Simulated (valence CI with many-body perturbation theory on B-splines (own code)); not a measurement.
Energy levels of Fl83+

Level of theory: valence CI with perturbative core correlation (CI+MBPT): three valence electrons over a frozen Dirac-Fock core [Ar] 3d10, radial functions for each j: 11 s, 11 p, 10 d, 8 f, 5 g, 2 h, with the one-electron correlation potential Σ1 (screened to all orders), the two-electron term Σ2, the three-electron term Σ3, Breit, model QED; selected single and double excitations, second order for the rest, scaled by the run's own slope (own B-spline code, finite nucleus).

No measured spectrum was set against this ion. As an estimate, large intervals hold to a few tenths of a per cent, small ones and those within an open d or f shell to about a per cent. The list stops below the first excitations out of the core. The start configuration was taken from a lighter ion of the sequence.

Levels 91 to 101 of 101, with energies above the lowest level, (4s^2 4p1/2) J=1/2. "Leading %" is the weight of the configuration and term that name the level; weights of strongly mixed levels are sums over their largest components and can fall short. In the jj column 3d3/2^4 stands for four electrons in 3d with j = 3/2. Lifetimes count E1, E2, E3, M1 and M2 decay at the calculated energies, and are blank where another channel may lead or the interval is too uncertain; long ones can be off by a factor of two.

| No. | Configuration | Term | J | E (eV) | Leading % | Lifetime | Leading jj |
| --- | --- | --- | --- | --- | --- | --- | --- |
| 91 | 4s4p4f | ²G | 7/2 | 3200.1 | 39 | 23.9 fs | 4s 4p3/2 4f5/2 (62 %) |
| 92 | 4s4p4f | ⁴G | 11/2 | 3211.5 | 100 | 1.16 ps | 4s 4p3/2 4f7/2 (100 %) |
| 93 | 4s4p4f | ²F | 7/2 | 3217.8 | 35 | 244 fs | 4s 4p3/2 4f7/2 (94 %) |
| 94 | 4s4p4f | ⁴F | 9/2 | 3217.8 | 51 | 425 fs | 4s 4p3/2 4f7/2 (89 %) |
| 95 | 4s4p4f | ²F | 5/2 | 3225.9 | 41 | 302 fs | 4s 4p3/2 4f7/2 (94 %) |
| 96 | 4s4p4f | ²D | 3/2 | 3236.7 | 79 | 483 fs | 4s 4p3/2 4f7/2 (95 %) |
| 97 | 4s4p4f | ²F | 7/2 | 3245.3 | 60 | 24.6 fs | 4s 4p3/2 4f7/2 (95 %) |
| 98 | 4s4p4f | ²G | 9/2 | 3245.8 | 77 | 25.0 fs | 4s 4p3/2 4f7/2 (98 %) |
| 99 | 4s4p4f | ²D | 5/2 | 3251.6 | 72 | 23.2 fs | 4s 4p3/2 4f7/2 (98 %) |
| 100 | 4s²5p | ²P° | 1/2 | 3302.0 | 99 | 18.6 fs | 4s^2 5p1/2 (99 %) |
| 101 | 4s4d² | ⁴F | 9/2 | 3343.8 | 72 | 173 fs | 4s 4d5/2^2 (97 %) |

Timing: a run of the calculation behind this took 86 s of wall time on one thread of Arm Neoverse V1. The host was shared, so the time is rough.
